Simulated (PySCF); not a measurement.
Basis-set dependence of population analyses: `CC(C)O[SiH2]O`

Species: C3H10O2Si.
Structure used (PBE0-D3(BJ)/def2-SVP), in Å, numbered top down from 1:
```
atom  x, y, z in Å
C1    -1.3071   -1.2569   -0.5139
C2    -0.5062   -0.1285    0.1058
C3    -1.1879    1.2213   -0.0399
O4     0.7634   -0.1023   -0.5173
Si5    2.1905    0.4216    0.1439
O6     3.4254   -0.5502   -0.3734
H7    -1.4446   -1.0750   -1.5908
H8    -2.2974   -1.3442   -0.0426
H9    -0.7773   -2.2131   -0.3945
H10   -0.3763   -0.3402    1.1871
H11   -0.5964    2.0154    0.4416
H12   -1.2971    1.4758   -1.1055
H13   -2.1864    1.2139    0.4229
H14    2.5644    1.7822   -0.3192
H15    2.0158    0.3887    1.6326
H16    3.3042   -1.4968   -0.2554
```

PBE0 throughout (PySCF), one geometry, spherical d and f functions. Isolated species at its PBE0-D3(BJ)/def2-SVP geometry (one conformer only). Atoms taken as equivalent share a column and are averaged. The first 7 of 9 kinds of atom are listed.

Mulliken charges (e):

```json
{"basis": "STO-3G", "functions": "44", "C1/C3": "-0.238", "C2": "+0.046", "O4": "-0.395", "Si5": "+0.821", "O6": "-0.442", "H7 (×6)": "+0.079", "H10": "+0.059"}
{"basis": "6-31G", "functions": "78", "C1/C3": "-0.471", "C2": "+0.087", "O4": "-0.745", "Si5": "+1.104", "O6": "-0.790", "H7 (×6)": "+0.170", "H10": "+0.150"}
{"basis": "6-31G*", "functions": "108", "C1/C3": "-0.529", "C2": "+0.117", "O4": "-0.589", "Si5": "+0.825", "O6": "-0.728", "H7 (×6)": "+0.179", "H10": "+0.147"}
{"basis": "def2-SVP", "functions": "138", "C1/C3": "-0.048", "C2": "+0.054", "O4": "-0.508", "Si5": "+0.722", "O6": "-0.404", "H7 (×6)": "+0.043", "H10": "+0.026"}
{"basis": "6-311+G(2d,p)", "functions": "230", "C1/C3": "-0.449", "C2": "-0.075", "O4": "-0.595", "Si5": "+1.125", "O6": "-0.685", "H7 (×6)": "+0.152", "H10": "+0.111"}
{"basis": "def2-TZVP", "functions": "252", "C1/C3": "-0.348", "C2": "+0.082", "O4": "-0.334", "Si5": "+0.478", "O6": "-0.525", "H7 (×6)": "+0.120", "H10": "+0.067"}
```

IAO charges (e):

```tsv
basis	functions	C1/C3	C2	O4	Si5	O6	H7 (×6)	H10
STO-3G	44	-0.402	+0.005	-0.474	+0.996	-0.585	+0.134	+0.105
6-31G	78	-0.436	+0.096	-0.617	+1.023	-0.739	+0.148	+0.115
6-31G*	108	-0.419	+0.119	-0.650	+1.164	-0.769	+0.140	+0.110
def2-SVP	138	-0.408	+0.120	-0.644	+1.167	-0.764	+0.137	+0.107
6-311+G(2d,p)	230	-0.431	+0.117	-0.663	+1.197	-0.798	+0.144	+0.115
def2-TZVP	252	-0.431	+0.120	-0.666	+1.211	-0.798	+0.144	+0.114
```

Hirshfeld charges (e):

```json
{"basis": "STO-3G", "functions": "44", "C1/C3": "-0.049", "C2": "+0.091", "O4": "-0.266", "Si5": "+0.524", "O6": "-0.271", "H7 (×6)": "+0.016", "H10": "-0.004"}
{"basis": "6-31G", "functions": "78", "C1/C3": "-0.104", "C2": "+0.071", "O4": "-0.272", "Si5": "+0.453", "O6": "-0.328", "H7 (×6)": "+0.039", "H10": "+0.025"}
{"basis": "6-31G*", "functions": "108", "C1/C3": "-0.105", "C2": "+0.066", "O4": "-0.241", "Si5": "+0.412", "O6": "-0.305", "H7 (×6)": "+0.038", "H10": "+0.028"}
{"basis": "def2-SVP", "functions": "138", "C1/C3": "-0.120", "C2": "+0.059", "O4": "-0.219", "Si5": "+0.432", "O6": "-0.301", "H7 (×6)": "+0.041", "H10": "+0.027"}
{"basis": "6-311+G(2d,p)", "functions": "230", "C1/C3": "-0.122", "C2": "+0.042", "O4": "-0.237", "Si5": "+0.448", "O6": "-0.312", "H7 (×6)": "+0.044", "H10": "+0.033"}
{"basis": "def2-TZVP", "functions": "252", "C1/C3": "-0.125", "C2": "+0.046", "O4": "-0.229", "Si5": "+0.437", "O6": "-0.309", "H7 (×6)": "+0.044", "H10": "+0.033"}
```

Some averages cover members that differ in this geometry, most widely: C1/C3, Mulliken in 6-311+G(2d,p) -0.473 to -0.424; H7 (×6), Mulliken in 6-31G +0.157 to +0.183 e.

**Question.** Which scheme is steadiest as the basis changes?

**Answer.** Largest range over the bases for any column: Hirshfeld 0.11 e, IAO 0.22 e, Mulliken 0.65 e. Hirshfeld charges move least and Mulliken charges most, counted in e. Without the minimal STO-3G basis the ranges are Hirshfeld 0.05, IAO 0.19, Mulliken 0.65 e.

**Question.** How much do the charges still move between the two largest bases, 6-311+G(2d,p) and def2-TZVP?

**Answer.** At most, over all atoms: Mulliken 0.647 e, IAO 0.014 e, Hirshfeld 0.011 e.

**Question.** What do the same runs give for the total energy, the frontier levels and the dipole moment?

**Answer.** 
```json
{"basis": "STO-3G", "energy (Eh)": "-553.0387", "HOMO (eV)": "-3.76", "LUMO (eV)": "6.99", "μ (D)": "1.55"}
{"basis": "6-31G", "energy (Eh)": "-559.7594", "HOMO (eV)": "-7.86", "LUMO (eV)": "1.00", "μ (D)": "2.79"}
{"basis": "6-31G*", "energy (Eh)": "-559.8942", "HOMO (eV)": "-7.86", "LUMO (eV)": "1.22", "μ (D)": "2.19"}
{"basis": "def2-SVP", "energy (Eh)": "-559.6316", "HOMO (eV)": "-7.98", "LUMO (eV)": "1.26", "μ (D)": "2.11"}
{"basis": "6-311+G(2d,p)", "energy (Eh)": "-560.0255", "HOMO (eV)": "-8.12", "LUMO (eV)": "-0.02", "μ (D)": "2.20"}
{"basis": "def2-TZVP", "energy (Eh)": "-560.0535", "HOMO (eV)": "-8.09", "LUMO (eV)": "0.58", "μ (D)": "2.11"}
```

The dipole is fixed by the density alone, so its range of 1.24 D shows that the density itself changes with the basis, not only its division among atoms.

Wall times with 16 atoms in the input: PBE0/STO-3G NMR shielding, 6.9 s; PBE0/6-31G NMR shielding, 13 s; PBE0/6-31G* NMR shielding, 18 s; PBE0/def2-SVP NMR shielding, 24 s; PBE0/6-311+G(2d,p) NMR shielding, 51 s; PBE0/def2-TZVP NMR shielding, 65 s. They ran on one thread (processor not recorded). Each time covers all that its run computed.
